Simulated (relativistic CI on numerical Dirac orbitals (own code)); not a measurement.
# Electric-dipole transitions in Rf90+

Method of calculation: Dirac-Coulomb-Breit CI, orbitals from a KLI potential per configuration, model QED (radiative potential, 1s self-energy scaled to tabulated hydrogen-like ionisation energies), unscaled Slater integrals (own radial code, finite nucleus).

Configurations in the expansion (outside the closed core [Ne]): 3s2.3p2, 3s2.3p.3d, 3s.3p3, 3s2.3d2, 3p4, 3s.3p2.3d, 3p2.3d2, 3s.3p.3d2, 3p3.3d, 3s2.3d.4s, 3s2.3d.4p, 3s2.3p.4s, 3s2.3p.4p, 3s.3p.3d.4s, 3p3.4s, 3s2.3p.4d, 3s.3p.3d.4p, 3s2.3p.4f, 3p3.4p, 3s.3p2.4s, 3p2.3d.4s, 3s.3p2.4p, 3p2.3d.4p, 3s.3p2.4d, 3s2.4s2, 3s.3p2.4f, 3s2.3p.5s, 3s2.4s.4p, 3s2.3p.5p, 3s2.3p.5d, 3s2.4p2, 3s2.3p.5f, 3s2.3p.5g, 3s.3p.4s2, 3s.3p.4s.4p, 3s.3p2.5s. Levels of other configurations are missing.

| λ vac (nm) | Lower | Upper | A (s⁻¹) | E lower (eV) | E upper (eV) |
| --- | --- | --- | --- | --- | --- |
| 0.19086 | 3s.3p3 3P°_2 [4] | 3s.3p2.4d 3D_3 [307] | 4.72e+14 | 2270.88 | 8766.82 |
| 0.19121 | 3s2.3p2 1D_2 [3] | 3s2.3p.4d 3F°_3 [297] | 4.97e+14 | 1981.02 | 8465.32 |
| 0.19854 | 3s2.3p.3d 3F°_2 [6] | 3s2.3p.4f 3G_3 [300] | 9.96e+14 | 2306.29 | 8551.19 |
| 0.19883 | 3s.3p2.3d 3D_1 [8] | 3s.3p2.4f 3F°_2 [309] | 9.36e+14 | 2617.17 | 8852.87 |
| 0.19911 | 3s.3p2.3d 3D_2 [9] | 3s.3p2.4f 3F°_3 [310] | 1.03e+15 | 2629.66 | 8856.70 |
| 0.20101 | 3s2.3p.3d 3D°_1 [7] | 3s2.3p.4f 3F_2 [301] | 6.02e+14 | 2392.58 | 8560.52 |
| 0.21014 | 3s2.3p.3d 3P°_2 [10] | 3s2.3p.4f 3D_3 [304] | 9.65e+14 | 2726.72 | 8626.90 |
| 0.21016 | 3s2.3p.3d 3F°_3 [11] | 3s2.3p.4f 3G_4 [306] | 1.03e+15 | 2730.98 | 8630.38 |
| 0.21026 | 3s.3p2.3d 3D_3 [12] | 3s.3p2.4f 3F°_4 [311] | 1.04e+15 | 3030.78 | 8927.40 |
| 0.21079 | 3s.3p2.3d 3D_2 [13] | 3s.3p2.4f 3F°_3 [312] | 1.00e+15 | 3054.49 | 8936.51 |
| 0.51820 | 3s2.3p2 3P_0 [1] | 3s2.3p.3d 3D°_1 [7] | 1.40e+14 | 0.00 | 2392.58 |
| 0.51901 | 3s2.3p2 3P_1 [2] | 3s2.3p.3d 3P°_1 [24] | 1.23e+14 | 1968.52 | 4357.38 |
| 0.51917 | 3s2.3p.3d 3P°_2 [10] | 3s2.3d2 3P_2 [76] | 9.22e+13 | 2726.72 | 5114.84 |
| 0.51944 | 3s.3p2.3d 3D_2 [9] | 3s.3p.3d2 3D°_2 [65] | 1.19e+14 | 2629.66 | 5016.53 |
| 0.52044 | 3s.3p3 1P°_1 [5] | 3s.3p2.3d 3D_1 [40] | 1.35e+14 | 2302.87 | 4685.17 |
| 0.52093 | 3s2.3p2 1D_2 [3] | 3s.3p3 1D°_2 [25] | 1.18e+14 | 1981.02 | 4361.09 |
| 0.52102 | 3s2.3p.3d 3F°_3 [11] | 3s2.3d2 1G_4 [75] | 1.00e+14 | 2730.98 | 5110.61 |
| 0.52181 | 3s.3p2.3d 3D_3 [12] | 3s.3p.3d2 3F°_4 [96] | 1.04e+14 | 3030.78 | 5406.84 |
| 0.52206 | 3s.3p3 3P°_2 [4] | 3s.3p2.3d 3D_2 [38] | 7.45e+13 | 2270.88 | 4645.79 |
| 0.52285 | 3s.3p2.3d 3D_2 [13] | 3s.3p.3d2 3G°_3 [98] | 7.89e+13 | 3054.49 | 5425.79 |
| 0.52310 | 3s2.3p.3d 3F°_3 [11] | 3s2.3d2 3F_3 [74] | 8.16e+13 | 2730.98 | 5101.15 |
| 0.52408 | 3s.3p2.3d 3D_3 [12] | 3s.3p.3d2 5D°_3 [95] | 7.53e+13 | 3030.78 | 5396.55 |
| 0.52643 | 3s2.3p2 1D_2 [3] | 3s2.3p.3d 3F°_3 [22] | 5.92e+13 | 1981.02 | 4336.21 |
| 0.52700 | 3s.3p3 3P°_2 [4] | 3s.3p2.3d 3D_3 [34] | 4.62e+13 | 2270.88 | 4623.53 |
| 0.52869 | 3s2.3p.3d 3D°_1 [7] | 3s2.3d2 3F_2 [45] | 1.58e+14 | 2392.58 | 4737.71 |
| 0.53197 | 3s2.3p2 1D_2 [3] | 3s.3p3 3P°_1 [21] | 7.26e+13 | 1981.02 | 4311.70 |
| 0.53236 | 3s2.3p.3d 3F°_2 [6] | 3s.3p2.3d 3G_3 [36] | 5.53e+13 | 2306.29 | 4635.22 |
| 0.53254 | 3s.3p2.3d 3D_2 [9] | 3p3.3d 3F°_3 [54] | 7.14e+13 | 2629.66 | 4957.85 |
| 0.53332 | 3s2.3p.3d 3F°_3 [22] | 3s.3p2.3d 3F_3 [129] | 9.25e+13 | 4336.21 | 6660.96 |
| 0.54034 | 3s2.3d2 3F_2 [45] | 3s.3p.3d2 3G°_3 [160] | 1.62e+14 | 4737.71 | 7032.27 |

Terms are leading LS components. Brackets give the number of a level in order of energy, since labels repeat. The list gives strong lines, with weight on those to low levels, without lines whose two gauges differ by over a factor of 2.5, among the lowest 400 of 1108 levels, so that lines to higher ones, which can be the strongest, are missing. Levels whose partners in the same complex of configurations lie outside the list can be far off, and so can their lines. Rates are taken at the computed energies, electric ones in the length gauge.

At this charge energies of transitions that change n are usually good to better than 1 %, and those within a shell (Δn = 0) to a few per cent.

LS names give the leading component of a level, which can be under half, so a name can repeat, a term be missing and a line seem to break the LS rules.

Timing: the run behind this took 3 s of wall time on one thread (processor not recorded).
